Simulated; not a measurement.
Someone proposes this structure and relaxes it. AlH5, start shape: trigonal bipyramidal.

```xyz
6

Al     0.0000     0.0000     0.0000
H      0.0000     0.0000     1.5258
H      0.0000     0.0000    -1.5258
H      1.5258     0.0000     0.0000
H     -0.7629     1.3214     0.0000
H     -0.7629    -1.3214     0.0000
```
Charge 0, spin multiplicity 1.

Does this structure survive relaxation with frozen-core CCSD(T)/def2-TZVP, restricted, and what comes out?

After 24 energy evaluations the energy has fallen by 105.1 kcal/mol and it ends as a complex of AlH3 + H2 (closest contact Al1···H3 2.3 Å), SMILES [AlH3].[H][H]; an H2 unit (H3–H5 0.75 Å) sits side-on at Al1. Against the intended bonding: No longer counted as bonds: Al1–H3 (1.53 → 2.25 Å), Al1–H5 (1.53 → 2.26 Å). Newly counted as bonds: H3–H5 (2.16 → 0.75 Å). The end point (Cs): minimum of the loosely bound pieces.

Final geometry:
```xyz
6

Al     0.3588    -0.4419     0.4282
H     -0.3241     0.1306     1.7345
H     -0.9062     0.6432    -1.0840
H      1.7668     0.1117    -0.0318
H     -0.6141     1.2394    -0.7308
H     -0.2812    -1.6829    -0.3161
```

Distances between the pieces and their soft modes are only loosely converged. Bonds are judged by distance (1.2 times the sum of covalent radii, 1.32 for bridging hydrogen, 1.5 where pieces are held stiffly; atoms across a flat four-ring of two O, N, S or halogen bridges, and doubly bridged s-block atoms, are not joined).
